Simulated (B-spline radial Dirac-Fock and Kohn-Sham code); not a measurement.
Kohn-Sham estimates against Dirac-Fock for the levels of Pu⁶³⁺

System: the Pu⁶³⁺ ion, [Ar] 3d10 4s2 4p1.

The density-functional columns are spherical, spin-unpolarised Dirac-Kohn-Sham results without Breit or QED terms: −ε is minus the orbital energy of the initial state and ΔSCF the difference of two total energies. The reference in the last column comes from Dirac-Fock energy differences between relaxed states, corrected for Breit and QED terms. All numbers are from a radial atomic solver, in eV; a selection of levels is shown. The Kohn-Sham columns are given as differences from the reference. For the 1s level of heavy atoms much of the gap between ΔSCF and the reference is the Breit and QED part, -793.5 eV here; for other levels the error of the functional can be larger.

```
level  LDA −ε − DF  LDA ΔSCF − DF  Dirac-Fock
   1s        -50.5         +793.0    125804.0
   2s       -219.8          -23.4     27053.2
2p1/2       -138.8         +107.5     26223.2
2p3/2       -184.5          +13.2     21992.3
   3s       -138.0          -56.7      9661.0
3p1/2       -106.6          -19.9      9294.7
3p3/2       -107.1          -30.1      8260.4
3d3/2        -80.1           +9.1      7715.6
3d5/2        -83.9           +2.2      7507.8
   4s        -21.5          +19.9      4730.5
   4p        -29.8          +10.0      4347.4
```

Values without a named source are computed, but for edge energies of neutral atoms, which are taken from tables.
